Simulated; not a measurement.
SnH2Me(nBu) (C5H14Sn). Total charge 0; singlet. Geometry r2SCAN-D4/def2-SVP.

```csv
atom,x (Å),y (Å),z (Å)
C1,-2.0948,-0.4515,-3.0563
C2,0.0828,0.0049,-0.2766
C3,0.6344,-0.5356,1.0436
C4,1.7767,0.2979,1.6389
C5,1.3781,1.7156,2.0355
Sn6,-1.4620,-1.2447,-1.1498
H7,-0.8447,-2.8392,-1.3604
H8,-2.8083,-1.3229,-0.0779
H9,-2.8565,-1.1030,-3.5086
H10,-1.2355,-0.3848,-3.7397
H11,-2.5220,0.5534,-2.9245
H12,0.8891,0.1014,-1.0261
H13,-0.3524,1.0110,-0.1507
H14,-0.1813,-0.6061,1.7888
H15,0.9954,-1.5700,0.8979
H16,2.1721,-0.2306,2.5250
H17,2.6101,0.3354,0.9125
H18,2.2174,2.2508,2.5066
H19,1.0586,2.3114,1.1655
H20,0.5426,1.7066,2.7562
```

In the def2 sets Sn takes a core potential; there is no spin–orbit coupling. B3LYP takes the VWN-RPA correlation. Another isomer (singlet) lies 0.48 eV lower at PBE0-D4/def2-TZVP; other spin states weren't run for this one.

Problem. Estimate the orbital energies around the gap (eV) with LDA (SPW92)/def2-TZVP, r2SCAN-D4/def2-TZVP, B3LYP-D4/def2-TZVP, PBE0-D4/def2-SVP, BHLYP-D4/def2-TZVP.

Solution. 
| orbital | LDA (SPW92)/def2-TZVP | r2SCAN-D4/def2-TZVP | B3LYP-D4/def2-TZVP | PBE0-D4/def2-SVP | BHLYP-D4/def2-TZVP |
| --- | --- | --- | --- | --- | --- |
| HOMO−9 | -9.75 | -10.08 | -10.98 | -11.17 | -12.68 |
| HOMO−8 | -9.70 | -10.04 | -10.95 | -11.14 | -12.64 |
| HOMO−7 | -9.48 | -9.74 | -10.64 | -10.87 | -12.30 |
| HOMO−6 | -8.81 | -9.08 | -9.97 | -10.17 | -11.59 |
| HOMO−5 | -8.44 | -8.70 | -9.58 | -9.77 | -11.15 |
| HOMO−4 | -7.81 | -8.07 | -8.97 | -9.12 | -10.51 |
| HOMO−3 | -7.73 | -8.03 | -8.94 | -9.07 | -10.48 |
| HOMO−2 | -7.33 | -7.60 | -8.34 | -8.47 | -9.70 |
| HOMO−1 | -7.13 | -7.26 | -7.98 | -8.17 | -9.28 |
| HOMO | -6.51 | -6.57 | -7.29 | -7.50 | -8.54 |
| LUMO | -0.43 | 0.25 | 0.20 | 1.00 | 1.06 |
| LUMO+1 | -0.39 | 0.26 | 0.30 | 1.10 | 1.20 |
| LUMO+2 | 0.11 | 0.74 | 0.92 | 1.71 | 2.08 |
| LUMO+3 | 0.75 | 1.47 | 1.31 | 2.08 | 2.10 |
| LUMO+4 | 0.76 | 1.64 | 1.33 | 2.33 | 2.21 |
| LUMO+5 | 1.07 | 1.85 | 1.77 | 2.73 | 2.76 |

Time and hardware: 5 timed runs behind this (inputs of 20 atoms) took 2 to 7 s of wall time each (median 5.5 s), on 4 threads of Arm Neoverse V2. Among them: PBE0-D4/def2-SVP single point, 2.6 s; B3LYP-D4/def2-TZVP single point, 5.5 s; BHLYP-D4/def2-TZVP single point, 5.5 s; r2SCAN-D4/def2-TZVP single point, 7 s. Launch command: `dft run in.yaml --threads 4 --pin off --events-out ev --progress --plain --max-ram 4787MiB`. This isn't a like-for-like benchmark. The hosts were shared with other jobs. The program was a development build.
